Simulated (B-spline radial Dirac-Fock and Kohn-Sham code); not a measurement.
Level of theory: Dirac-Fock energy differences between relaxed states, corrected for Breit and QED terms; a radial finite-basis atomic code. No correlation.

**Question.** Identify the element and charge state from the binding energies below (tabulated ground configuration; the least bound level is included).

```tsv
level	binding energy (eV)
1s	116252.0
2s	22419.3
2p1/2	21605.1
3p3/2	4949.4
3d3/2	4371.9
5s	889.1
5p	772.0
```

**Answer.** U²⁵⁺: Z = 92 with 67 electrons, [Kr] 4d10 4f14 5s2 5p5. The hydrogen-like estimate √(E/Ry) = 92.4 for the K level lies 0.4 above Z (screening lowers it, relativity raises it); the outermost level, at 772.0 eV, points to the charge.

**Question.** Identify the element and charge state from the binding energies below (tabulated ground configuration; the least bound level is included).

```csv
level,binding energy (eV)
L1,3798.4
L2,3528.6
L3,3385.8
M1,992.5
M3,859.7
M5,670.0
N1,386.6
```

**Answer.** Rh¹⁵⁺: Z = 45 with 30 electrons, [Ar] 3d10 4s2.

**Question.** An atom or ion in its tabulated ground configuration has these computed binding energies (the last is its least bound level). Which is it?

| level | binding energy (eV) |
| --- | --- |
| 1s | 95820.3 |
| 2s | 21521.4 |
| 2p1/2 | 20887.9 |
| 2p3/2 | 18553.7 |
| 3s | 8450.6 |
| 3p1/2 | 8192.1 |
| 3p3/2 | 7582.1 |

**Answer.** Bi⁶⁵⁺: Z = 83 with 18 electrons, [Ne] 3s2 3p6. The hydrogen-like estimate √(E/Ry) = 83.9 for the K level lies 0.9 above Z (screening lowers it, relativity raises it); the outermost level, at 7582.1 eV, points to the charge.
